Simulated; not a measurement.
The nuclear charge of the californium ion Cf+ is varied continuously with 97 electrons held in [Rn] 5f10 7s1. Calculated with a radial shooting solver on a logarithmic mesh with Libxc functionals: scalar-relativistic Kohn-Sham, LDA (Slater exchange, Perdew-Wang correlation), spin-polarised, spherical densities, finite nucleus; open shells are filled with parallel spins first (spin-orbit coupling, left out, can overturn this in heavy ions); Fermi nuclear charge, rms radius 5.84 fm (estimated from 0.836 A^(1/3) + 0.57 fm). By the Hellmann-Feynman theorem dE/dZ = E(electron-nucleus)/Z, the electronic potential at the nucleus (averaged over a nucleus of fixed radius). The scalar-relativistic energy here is not variational (the density holds large components alone), so the two differ by a part that grows with Z.

Z     E (hartree)  E(electron-nucleus)/Z (hartree)  HOMO  e(HOMO) (eV)  <r> HOMO (bohr)
97.2  -32204.0389                         -847.343    5f        -0.642            1.378
97.3  -32290.0888                         -848.889    5f        -1.582            1.339
97.4  -32376.2987                         -850.434    5f        -2.599            1.311
97.5  -32462.6686                         -851.981    5f        -3.673            1.289
97.6  -32549.1985                         -853.528    5f        -4.796            1.269
97.7  -32635.8887                         -855.076    5f        -5.961            1.252
97.8  -32722.7392                         -856.626    5f        -7.166            1.236
97.9  -32809.7502                         -858.177    5f        -8.408            1.222
98    -32896.9219                         -859.730    5f        -9.683            1.208
98.1  -32984.2544                         -861.284    7s       -10.754            3.457
98.2  -33071.7480                         -862.840    7s       -11.519            3.410
98.3  -33159.4029                         -864.397    7s       -12.299            3.365
98.4  -33247.2192                         -865.957    7s       -13.093            3.322
98.5  -33335.1971                         -867.518    7s       -13.900            3.281
98.6  -33423.3369                         -869.081    7s       -14.721            3.242
98.7  -33511.6387                         -870.646    7s       -15.556            3.203
98.8  -33600.1028                         -872.213    7s       -16.403            3.167
98.9  -33688.7295                         -873.782    7s       -17.262            3.131
99    -33777.5188                         -875.353    7s       -18.134            3.097

The central difference of E at Z = 98 is -872.521 hartree, to compare with the third column; the second derivative is -16.1 hartree. No converged solution with all levels bound was reached at Z = 97, 97.1.

Run times: 21 timed runs behind this (2 unconverged or failed) lasted 0.26 to 2.9 s of wall time each (median 0.27 s), on one thread (processor not recorded).
